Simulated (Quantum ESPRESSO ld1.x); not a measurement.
Lr5+, 98 electrons, occupied as [Rn] 5f12. Method: Dirac Kohn-Sham, revPBE, spin-unpolarised, spherical densities, point nucleus; open shells fill j = l - 1/2 first; computed with ld1.x of Quantum ESPRESSO 7.5.

Spin-orbit splittings of the eigenvalues, e(l+1/2) - e(l-1/2), with zeta = 2 splitting/(2l+1) and mean radii in bohr:

| shell | occ. | splitting (eV) | zeta (eV) | <r> j=l-1/2 | <r> j=l+1/2 |
|---|---|---|---|---|---|
| 2p | 6 | 6846 | 4564 | 0.03730 | 0.04918 |
| 3p | 6 | 1624 | 1083 | 0.1149 | 0.1361 |
| 3d | 10 | 303.4 | 121.4 | 0.1165 | 0.1225 |
| 4p | 6 | 446.7 | 297.8 | 0.2619 | 0.3018 |
| 4d | 10 | 77.59 | 31.04 | 0.2947 | 0.3059 |
| 4f | 14 | 21.93 | 6.267 | 0.2872 | 0.2925 |
| 5p | 6 | 118.9 | 79.27 | 0.5494 | 0.6317 |
| 5d | 10 | 17.47 | 6.989 | 0.6838 | 0.7108 |
| 5f | 12 | ? | ? | 0.9168 | 0.9398 |
| 6p | 6 | 21.38 | 14.25 | 1.246 | 1.464 |

Estimate the 5f splitting.

Answer. 2.920 eV (zeta = 0.8343 eV).

Timing: the calculation behind this took 1 s of wall time on one thread (processor not recorded).
